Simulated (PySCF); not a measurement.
# How methods differ on the ionisation energy of Ra⁷⁶⁺

Ra⁷⁶⁺ [Ne] 3s2 (1S) → Ra⁷⁷⁺ [Ne] 3s1 (2S), as a difference of total energies. All numbers are calculated (PySCF 2.14, the spin-free X2C one-electron Hamiltonian (Gaussian nucleus), in an even-tempered Gaussian basis (16 s from 27 bohr⁻², ratio 2.5; 12 p from 35 bohr⁻², ratio 2.5; 4 d from 120 bohr⁻², ratio 2.7; 4 f from 190 bohr⁻², ratio 2.7)). Correlated levels: outer shells: 1s2 frozen; virtual orbitals above 40 to 60 times the deepest correlated orbital energy dropped. The calculations carry no spin-orbit coupling.

```csv
method,ionisation energy (eV)
UHF,10731.0
MP2 (outer shells),10734.2
SCS-MP2 (outer shells),10734.5
CCSD (outer shells),10734.4
CCSD(T) (outer shells),10734.4
```

Task: How much does correlation contribute at CCSD(T) (outer shells)?

Result: 10734.4 − (10731.0) = 3.4 eV, measured against UHF.

Breit and QED terms and the two-electron picture change are absent.

For comparison: 10720 ± 110 eV (theoretical estimate listed by NIST; NIST Atomic Spectra Database, ionization energies).
